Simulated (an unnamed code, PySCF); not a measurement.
Species: B$_{2}$O$_{2}$, charge 0, multiplicity 3. 
Coordinates optimised at B3LYP-D3(BJ)/def2-TZVP (unnamed code):
```xyz
4

O     -1.8211    -0.2597     0.0101
B     -0.8245     0.4771    -0.5134
B      0.7206     0.0690     0.0254
O      1.8860    -0.0817     0.2949
```
Charge 0, spin multiplicity 3.

Dipole moments at this geometry, in debye (magnitudes).

```
level                 program  dipole (D)
--------------------  -------  ----------
PBE/def2-TZVPD        unnamed        1.43
BP86/def2-TZVPD         PySCF        1.45
r2SCAN/def2-TZVPD       PySCF        2.00
HSE06/def2-TZVPD      unnamed        2.33
CAM-B3LYP/def2-TZVPD  unnamed        2.51
CCSD(T)/aug-cc-pVDZ   unnamed        2.34
```
